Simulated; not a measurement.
Results of a calculation; reference values are marked as such.
Dispersion coefficients C6 (hartree bohr^6) between ground-configuration atoms and ions, from the Casimir-Polder integral (3/pi) of alpha_A(iw) alpha_B(iw). Code: a radial shooting solver on a logarithmic mesh with Libxc functionals. Model: scalar-relativistic Kohn-Sham, LB94 model potential, spin-polarised, spherical densities, finite nucleus; open shells are filled with parallel spins first (spin-orbit coupling, left out, can overturn this in heavy ions); Fermi nuclear charge, rms radius of each element as measured or else 0.836 A^(1/3) + 0.57 fm. Response by self-consistent Sternheimer equations with the Hartree and adiabatic LDA kernel, the relativistic mass of each level held fixed and spin-orbit coupling left out. For heavy and open-shell atoms this level of theory can miss by tens of per cent.

| C6 | N+ | Co | Ga | Tl2+ | W |
|---|---|---|---|---|---|
| N+ | 8.067 |  |  |  |  |
| Co | 43.69 | 294.4 |  |  |  |
| Ga | 44.94 | 303.8 | 313.6 |  |  |
| Tl2+ | 23.54 | 124.8 | 128.3 | 69.61 |  |
| W | 65.42 | 427.6 | 441.1 | 187.4 | 623.6 |

Static polarisabilities (bohr^3): N+ ([He] 2s2 2p2) 3.827, Co ([Ar] 3d7 4s2) 39.65, Ga ([Ar] 3d10 4s2 4p1) 42.20, Tl2+ ([Xe] 4f14 5d10 6s1) 10.82, W ([Xe] 4f14 5d4 6s2) 54.81. The combination rule 2 Ca Cb / ((alpha_b/alpha_a) Ca + (alpha_a/alpha_b) Cb) gives 303.7 for Co-Ga, against 303.8 from the integral.

Cost: 5 timed runs behind this needed 0.17 to 1.4 s of wall time each (median 0.7 s), on one thread (processor not recorded).
